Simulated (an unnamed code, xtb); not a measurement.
## CH3AlF2O2: which of two structures lies lower

Structure I is a singlet given by its coordinates and structure II is a singlet given by its coordinates. Both are isolated molecules in the gas phase, relaxed with PBE0-D3(BJ)/def2-SVP.

I (Å):

```xyz
9

C     0.5108   -0.0839   -1.9328
Al    0.4524   -0.5640    0.8272
F     1.9842   -0.6203    1.4796
F    -0.5575   -1.8306    1.2155
O     0.8071   -0.8950   -1.0744
O    -0.2482    0.9746    0.5210
H     0.7320   -0.3178   -2.9919
H    -0.5964    1.5746    1.1789
H     0.0276    0.8691   -1.6411
```

Close contacts (Å): C1–O5 1.22, Al2–F3 1.67, Al2–F4 1.67, Al2–O5 1.96, Al2–O6 1.72, C1–H7 1.11, C1–H9 1.11, O6–H8 0.96.

II (Å):

```xyz
9

C    -0.6726    0.6784   -0.5238
Al    0.7145    1.8961    1.5987
F     1.8718    0.8548    2.1934
F     1.1144    2.6839    0.1677
O    -0.4760    0.6122    0.6749
O    -0.3261    2.7422    2.6399
H    -0.1712    1.4594   -1.1268
H    -1.3559   -0.0494   -1.0014
H    -0.3764    2.5963    3.5842
```

Close contacts (Å): C1–O5 1.22, Al2–F3 1.67, Al2–F4 1.68, Al2–O5 1.98, Al2–O6 1.70, C1–H7 1.11, C1–H8 1.11, O6–H9 0.96.

Energies in hartree; the thermal terms are from PBE0-D3(BJ)/def2-SVP harmonic frequencies (ideal gas, rigid rotor, one conformer each, 298.15 K, 1 atm) and include the zero-point energy:

|  | I | II |
| --- | --- | --- |
| E, CCSD(T)/def2-SVP | −630.953509 | −630.953539 |
| E, MP2/def2-SVP | −630.909719 | −630.909684 |
| E, MP2/def2-TZVPP | −631.766590 | −631.766224 |
| zero-point energy | 0.049444 | 0.049545 |
| H(298 K) − E | 0.058639 | 0.058642 |
| G(298 K) − E | 0.016635 | 0.017093 |

Correct the CCSD(T) difference for the basis set by the MP2 change, then work out ΔE, ΔE₀, ΔH and ΔG for I → II in kJ/mol (1 Eh = 2625.50 kJ/mol) and the equilibrium ratio [II]/[I].

1. Differences II − I: CCSD(T) −0.000030, MP2 in the small set +0.000035, MP2 in the large set +0.000366 Eh.
2. ΔE = −0.000030 + (+0.000366 − (+0.000035)) = +0.000301 Eh = +0.79 kJ/mol.
3. ΔE₀ = ΔE + ΔZPE = +0.000301 + (+0.000101) Eh = +1.06 kJ/mol.
4. ΔH = ΔE + (+0.000003) Eh = +0.80 kJ/mol.
5. ΔG = ΔE + (+0.000458) Eh = +1.99 kJ/mol, so ΔS = (ΔH − ΔG)/T = −4.0 J/(mol K).
6. kT = 0.9442 mEh, so K = [II]/[I] = exp(−ΔG/kT) = exp(−0.80) ≈ 0.45.

The two are too close for this level to say which is favoured. An error of 4 kJ/mol in ΔG would change K by a factor of 5. Mirror images and further conformers aren't counted.

Other levels gave ΔE = +0.6 (PBE0-D3(BJ)/def2-SVP); +0.2 (HF/def2-SVP); +0.1 (MP2/def2-SVP); −0.1 (CCSD(T)/def2-SVP) kJ/mol. The correlated steps freeze 10 core orbitals. Programs: unnamed code.
